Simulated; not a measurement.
A set of 12 reactions (group exchange), with CCSD(T)/CBS values in kJ/mol:

```tsv
reaction	ΔE
`C[Se]C#N` + `OBO` → `C[Se]B(O)O` + `C#N`	-77.3
`C[SiH](F)[ZnH]` + `BCl` → `Cl[BH][ZnH]` + `C[SiH2]F`	22.9
`CB1N[SiH2]1` + `[CH3][SnH3]` → `C[CH2][SnH3]` + `B1N[SiH2]1`	59.7
`[SiH3]CC[SeH]` + `F[SiH2]F` → `F[SiH](F)[SeH]` + `CC[SiH3]`	-103.7
`B[CH]([GeH3])C=N` + `C[CH2][AlH2]` → `C[CH]([AlH2])[GeH3]` + `BCC=N`	17.0
`[CH3][Ge]([CH3])([CH3])[Cl]` + CH₄ → `[CH3][Ge]([CH3])([CH3])[CH3]` + HCl	112.8
`CCC[S][AlH2]` + `CCC(C)O` → `CCCCC(O)CC` + `[AlH2][SH]`	-11.3
`FB(F)[SiH3]` + `[NH2][AlH2]` → `[NH2][AlH][SiH3]` + `FBF`	-33.3
`CCCCc1ccccc1` + `C=CC` → `C=CCCCCC` + `c1ccccc1`	11.4
`O=C=NP` + `[CH3][ZnH]` → `[CH3][Zn][PH2]` + `N=C=O`	-71.6
`C[SiH2]O` + `C[O][GeH2][OH]` → `C[SiH](O)[GeH2][OH]` + CH₃OH	34.0
`CC(=N)CBr` + `BO` → `CC(=N)BO` + `CBr`	-23.4
```

Calculated with an electronic-structure code (gas phase, PBE0-D4/def2-TZVP geometries, no zero-point term in ΔE). CBS: MP2 limit from def2 TZ/QZ plus the TZ coupled-cluster correction, frozen cores. This one scheme is used for every species. DFT in def2-TZVPP. B3LYP here is the variant with VWN-RPA as its local correlation; programs differ in this. def2 core potentials past Kr. For Br, Ge, Se, Sn outer-core shells are correlated without core-valence functions, which leaves a few kJ/mol of doubt a bond. Scalar relativity is left out up to krypton. Each species was taken in one conformer, which may not be the lowest.

Give the mean, mean absolute and largest difference (level minus CCSD(T)/CBS, kJ/mol) for: PBE-D4, r2SCAN-D4, PBE0-D4, B3LYP-D4, ωB97M-V, B2PLYP, r2SCAN, PBE0, B3LYP, HF/def2-QZVPP, MP2/def2-QZVPP, HF/CBS(def2), MP2/CBS(def2), CCSD/CBS(def2). (An estimate is asked.)

The calculation gave: 
```csv
level,mean,mean absolute,largest
PBE-D4,1.6,5.6,-16.6
r2SCAN-D4,2.0,4.1,-7.8
PBE0-D4,0.8,4.6,-12.9
B3LYP-D4,3.6,4.5,12.0
ωB97M-V,2.0,3.2,9.0
B2PLYP,3.7,4.2,10.5
r2SCAN,2.2,4.3,-8.3
PBE0,1.1,4.9,-10.3
B3LYP,4.1,5.5,15.4
HF/def2-QZVPP,5.1,8.2,23.0
MP2/def2-QZVPP,2.3,2.5,6.9
HF/CBS(def2),5.2,8.3,23.1
MP2/CBS(def2),1.8,1.9,4.7
CCSD/CBS(def2),-0.3,1.1,-2.6
```

The largest T1 diagnostic in the set is 0.018, for `N=C=O` (customary mark 0.02).

CCSD(T)/CBS is a level of theory with its own doubt, and the functionals carry their triple-zeta basis error, so these figures describe this set and don't rank the functionals.

Wall-clock times of runs on species here (2 to 24 atoms): PBE-D4/def2-TZVPP single point (48 runs), 0.25 to 11 s each on 2 to 6 threads, plus one NVIDIA H100 GPU for 7 of the runs; r2SCAN-D4/def2-TZVPP single point (48 runs), 0.6 to 14 s each on 2 to 6 threads, plus one NVIDIA H100 GPU for 7 of the runs; PBE0-D4/def2-TZVP relaxation (48 runs), 0.65 to 67 s each on 2 to 6 threads, plus one NVIDIA H100 GPU for 8 of the runs; PBE0-D4/def2-TZVP vibrational analysis (33 runs), 1.5 s to 4 min each on 2 to 4 threads, plus one NVIDIA H100 GPU for one of the runs. They ran on various AMD EPYC, Arm Neoverse and Intel Xeon processors (where recorded). Some hosts and some GPUs were shared, so the times are rough. The program was a development build.
